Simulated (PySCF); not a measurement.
These compounds are isomers of formula C4H5F3.

A. `FC(F)(F)C1CC1`
B. `[C@@]1(C)(F)CC1(F)F`
C. `C=C(C)C(F)(F)F`
D. SMILES C/C=C\C(F)(F)F

Spectrum 1. 13C{1H} NMR (computed): δ 150.3 (CH, q, J = 4.5 Hz), 132.6 (C, q, J = 337.9 Hz), 129.0 (CH, q, J = 33.8 Hz), 19.3 (CH3).

Spectrum 2. 13C{1H} NMR (computed): δ 136.1 (C, q, J = 337.9 Hz), 16.5 (CH, q, J = 36.2 Hz), 4.3 (CH2, q, J = 1.9 Hz).

Spectrum 3. 13C{1H} NMR (computed): δ 118.1 (C, ddd, J = 375.3, 364.2, 8.1 Hz), 81.2 (C, ddd, J = 300.5, 8.5, 6.0 Hz), 24.2 (CH2, dt, J = 11.8, 7.4 Hz), 18.6 (CH3, dd, J = 20.5, 4.6 Hz).

Spectrum 4. 13C{1H} NMR (computed): δ 144.7 (C), 132.9 (C), 124.6 (CH2), 19.4 (CH3).

[PySCF: shielding tensors at PBE0/pcSseg-1 (GIAO); GFN2-xTB structure; spin–spin couplings from B3LYP/pcJ-1 (spin–dipole term left out of most H,H and C,H couplings); no solvent; one averaged value for each set of equivalent atoms; relativity neglected; one conformer]

Referencing at the same level of theory: 13C vs TMS. Splittings of carbon signals by F and P are missing where no couplings were computed. One-bond C–F couplings are unscaled and too large by tens of Hz. Shifts are as computed. Against solution values, carbons near 30 ppm lie about +3 ppm off and those near 130 ppm about +5 ppm. Of 1211 compounds with measured shifts, 218 miss one by over three times the rms of a fit or turn the order of signals round; such compounds aren't used in these exercises.

Task: Match each spectrum to its structure.

Result: 1–D, 2–A, 3–B, 4–C.

- Spectrum 1 (D): 4 13C signals; δC 150.3 is an alkene CH; δC 132.6 is a CF3 carbon.
- Spectrum 2 (A): 3 13C signals; δC 136.1 is a CF3 carbon; δC 16.5 is a three-membered-ring carbon.
- Spectrum 3 (B): 4 13C signals; δC 118.1 is a three-membered-ring carbon; δC 81.2 is a three-membered-ring carbon.
- Spectrum 4 (C): 4 13C signals; δC 144.7 is a fully substituted alkene carbon; δC 132.9 is a CF3 carbon.

Wall-clock times with 12 atoms in the input: PBE0/pcSseg-1 NMR shielding (4 runs), 11 to 14 s each; B3LYP/pcJ-1 indirect spin-spin coupling (3 runs), 32 to 52 s each. They ran on one thread of Arm Neoverse V2 (where recorded). Each time covers all that its run computed. Some hosts were shared, so the times are rough.
